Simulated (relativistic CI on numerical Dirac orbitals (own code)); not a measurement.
# One change at a time: Cm2+

Base calculation: Dirac-Coulomb-Breit CI, orbitals from a KLI potential per configuration, model QED, valence Slater integrals scaled by 0.85, P86 correlation energy added to each configuration.

Configuration list (outside the closed core [Rn]): 5f⁸, 5f⁷7s, 5f⁶7s², 5f⁷8s. The list is cut by size and lacks configurations that can hold low levels.

Variants: (1) no correlation estimate; (2) self-excluded LDA correlation estimate; (3) Breit term removed; (4) only the first 3 configurations. Shifts of the energy above 5f⁷7s ⁹S°4, in cm⁻¹, for the lowest level and the first level of each name with at least 55 % of one term (blank where a level changes its place among those of its configuration and J or its character, or is not in the variant):

| Level | Base | Δ(1) | Δ(2) | Δ(3) | Δ(4) |
| --- | --- | --- | --- | --- | --- |
| 5f⁷7s ⁹S°4 | 0.0 | 0.0 | 0.0 | 0.0 | 0.0 |
| 5f⁸ ⁷F6 | 1971.9 | +6015.2 | -318.8 | +788.1 | -1.0 |
| 5f⁷7s ⁷S°3 | 4201.7 | -2.6 | +3.9 | -13.1 | +99.7 |
| 5f⁸ ⁷F5 | 5759.3 | +6015.0 | -318.8 | +989.1 | -1.0 |
| 5f⁸ ⁷F4 | 5896.0 | +6015.0 | -318.8 | +784.4 | -1.0 |
| 5f⁸ ⁷F3 | 8075.2 | +6014.7 | -318.8 | +990.3 | -1.0 |
| 5f⁸ ⁷F2 | 8698.9 | +6014.4 | -318.8 | +940.7 | -1.0 |
| 5f⁸ ⁷F1 | 9706.2 | +6014.0 | -318.7 | +1045.5 | -1.0 |
| 5f⁸ ⁷F0 | 9961.4 | +6013.6 | -318.7 | +1036.4 | -1.0 |
| 5f⁸ ⁵L10 | 19602.0 | +6015.2 | -318.8 | +1013.4 | -1.0 |
| 5f⁸ ⁵L9 | 22173.0 | +6015.2 | -318.8 | +1096.8 | -1.0 |
| 5f⁸ ⁵G2 | 23494.2 | +6015.2 | -318.8 | +957.5 | -1.0 |
| 5f⁸ ⁵D3 | 25017.1 | +6014.8 | -318.8 | +1241.8 | -1.0 |
| 5f⁷7s ⁷I°9 | 26319.2 | -0.1 | +0.1 | +110.5 | +3.6 |
| 5f⁷7s ⁷I°6 | 26951.3 | -0.1 | +0.1 | +75.2 | +3.7 |
| 5f⁷7s ⁵P°1 | 27323.4 | -1.7 | +2.5 | -28.3 | +64.5 |
| 5f⁷7s ⁷I°8 | 27455.0 | -0.2 | +0.2 | +165.1 | +6.1 |
| 5f⁷7s ⁷I°7 | 27577.5 | -0.1 | +0.1 | +152.1 | +2.4 |
| 5f⁷7s ⁵I°8 | 29538.4 | -1.8 | +2.6 | +107.3 | +67.2 |
| 5f⁸ ⁵H3 | 29826.0 | +6014.9 | -318.8 | +1218.5 | -1.0 |
| 5f⁸ ⁵K9 | 30233.5 | +6015.0 | -318.8 | +1132.4 | -1.0 |
| 5f⁷7s ⁵I°6 | 30246.0 | -1.8 | +2.7 | +91.6 | +69.5 |

For a near-neutral ion this model can misplace configurations by up to about 10,000 cm⁻¹ (more where the count of f electrons changes) and terms by 10 to 25 % of their spread. Rates follow the energies as ν³ (E1, M1) or ν⁵ (E2), so they and the lifetimes can be off by large factors. The fine structure of a lone outer electron comes out too small, for d and f at times inverted, and misplaced configurations move strength between like terms. The computed lowest level isn't the tabulated ground level, which NIST ASD gives as 5f8 7F6.

Ionisation energy from the two ground configurations alone: base 19.22 eV; no correlation estimate 17.83 eV; self-excluded LDA correlation estimate 19.46 eV; Breit term removed 19.14 eV. The NIST ASD value (semi-empirical) is 20.1 eV. The gap of more than 2 % comes from missing correlation, or from a tabulated value that is itself an estimate.

LS names give the leading component of a level, which can be under half, so a name can repeat, a term be missing and a line seem to break the LS rules.

Cost: 5 timed runs behind this needed 0.96 to 1.4 s of wall time each (median 1.4 s), on one thread (processor not recorded).
